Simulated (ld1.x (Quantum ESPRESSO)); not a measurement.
**U (Z = 92): one change to a TM semilocal potential, before and after**

* Element: U
* Generator: ld1.x (Quantum ESPRESSO) 7.5
* Type: norm-conserving Troullier–Martins (semilocal form)
* Functional: PBE
* Relativity: scalar-relativistic
* Frozen core: [Xe] 4f14 5d10 6s2
* Valence charge: 12
* Reference configuration: 5f3 6p6 6d1 7s1 7p0 (charge +1)
* Partial waves: 7s (bound): rc 3.10 bohr; 6p (bound): rc 2.65 bohr; 5f (bound): rc 1.95 bohr; 6d (bound): rc 2.85 bohr
* Local potential: the d channel
* Core correction: none

All-electron outer shells of the reference configuration (PBE, scalar-relativistic, ld1.x):

```tsv
shell	level (eV)	outermost node (bohr)	outermost maximum (bohr)
5d	-105.03	0.43	0.80
6s	-53.94	0.78	1.35
6p	-29.31	0.89	1.61
5f	-9.38	0.44	1.05
7s	-9.29	1.74	3.33
6d	-7.87	1.07	2.35
7p	-5.34	2.19	4.44
```

Change: functional LDA (PZ).

Cutoffs: the cutoffs (Ry, on a coarse ladder) from which the occupation-weighted sum of valence levels, in a spherical-Bessel basis at the reference potential, stays within 10 and 1 mRy of its value at 400 Ry; they do not see the model core or the augmentation charge, which bear on the density cutoff. Errors are all-electron minus pseudo energies relative to the spin-unpolarised reference configuration.

What does the change do?

The potential gets neither clearly harder nor softer (80 Ry and 90 Ry → 80 Ry and 90 Ry); the number of tests that count goes from 6 to 8; of the 6 tests that both files solve, the error grows in 1 and shrinks in 2 by more than 15 % and 0.3 meV (median size 5.1 → 5.5 meV); neither file shows a bound ghost at the reference potential, the only one tested. A semilocal file is local in each channel, so a ghost entry of none says nothing of the separable form that plane-wave codes build from it.

```tsv
quantity	base	changed
cutoff, loose	80 Ry	80 Ry
cutoff, tight	90 Ry	90 Ry
bound ghosts	none	none
tests counted (converged, no solver errors)	6 of 7	8 of 9
error for 5f3 6p6 6d1 7s2 7p0, meV [ΔE -6.71 → -6.93 eV]	+5.0	+4.2
error for 5f3 6p6 6d1 7s0 7p0, meV [ΔE 12.05 → 12.35 eV]	-4.1	-8.0
error for 5f3 6p6 6d0 7s0 7p0, meV [ΔE 30.19 → 30.71 eV]	+26	+7.5
error for 5f3 6p6 6d1.5 7s1.5 7p0, meV [ΔE -5.74 → -5.95 eV]	+6.8	+5.9
error for 5f3 6p6 6d1 7s1.5 7p0, meV [ΔE -3.99 → -4.11 eV]	+2.7	+2.3
error for 5f3 6p6 6d2 7s1 7p0, meV [ΔE -4.73 → -4.93 eV]	+5.2	+5.2
s: phases at 3.35 bohr within 0.05 rad from the reference energy up to (Ry; the scan ends near 5)	0.8	0.8
p: phases at 3.35 bohr within 0.05 rad from the reference energy up to (Ry; the scan ends near 5)	-0.5	-0.5
d: phases at 3.35 bohr within 0.05 rad from the reference energy up to (Ry; the scan ends near 5)	1.5	1.5
f: phases at 3.35 bohr within 0.05 rad from the reference energy up to (Ry; the scan ends near 5)	0.7	0.6
```

Base: Tests not counted: 5f3 6p6 6d1 7s1 7p1 (pseudo-atom not self-consistent, printed error -750 eV). ld1.x printed “convergence not achieved” for 2 of the counted tests; their residual had stalled under 1e-8, short of the target of 1e-14. Changed file: Tests not counted: 5f3 6p6 6d1 7s1 7p1 (pseudo-atom not self-consistent, printed error -668 eV).

The phases are scanned on a grid, which can step over a narrow ghost, so a range of agreement may be shorter than given.

Of two timed runs behind this, the shorter took 3.5 s of wall time and the longer 6.8 s, on one thread (processor not recorded).
